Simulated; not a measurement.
`C[N](C)[Zn][Br]` + H₂ → `C[N](C)[ZnH]` + HBr  (hydrogenolysis of a Zn–Br bond)

Computed with an electronic-structure code on PBE0-D4/def2-TZVP structures; ΔE is electronic, products minus reactants. CBS: MP2 limit from def2 TZ/QZ plus the TZ coupled-cluster correction, frozen cores. This one scheme is used for every species. For Br outer-core shells are correlated without core-valence functions, which leaves a few kJ/mol of doubt a bond. Scalar relativity is left out up to krypton. One conformer a species, not always the lowest.

```json
{"species": "`C[N](C)[Zn][Br]`", "CCSD/def2-SVP energy (Eh)": "-4484.29381"}
{"species": "H₂", "CCSD/def2-SVP energy (Eh)": "-1.16345"}
{"species": "`C[N](C)[ZnH]`", "CCSD/def2-SVP energy (Eh)": "-1912.47787"}
{"species": "HBr", "CCSD/def2-SVP energy (Eh)": "-2572.93322"}
```

Problem. Work out ΔE.

Solution. ΔE = (-1912.47787) + (-2572.93322) − (-4484.29381) − (-1.16345) = 0.04617 Eh = +121.2 kJ/mol. CCSD(T)/CBS gives +133.3 kJ/mol.

Largest T1 diagnostic among the species: 0.015.

Leaving LDA and LC-ωPBE aside and taking each functional with its dispersion term where it has one, the values, not all of them listed here, spread over 20.8 kJ/mol, from B97M-V to BHLYP-D4. LDA lies −6.7 kJ/mol from PBE without D4. At CCSD(T), def2-SVP lies −12.7 kJ/mol from the extrapolated value and def2-TZVPP −12.3 kJ/mol. From BLYP to BHLYP (50 % exact exchange), in def2-TZVPP and without D4, ΔE moves by +15.8 kJ/mol.

Wall-clock times of runs on species here (2 to 11 atoms): CCSD(T)/def2-SVP single point (2 runs), 0.1 to 0.45 s each on 2 threads; PBE0-D4/def2-TZVP vibrational analysis (4 runs), 0.15 s to 6.3 min each on 2 to 4 threads, plus one NVIDIA H100 GPU for one of the runs. They ran on AMD EPYC 7R13 or Arm Neoverse V2 (where recorded). Some hosts and some GPUs were shared with other jobs. The program was a development build.
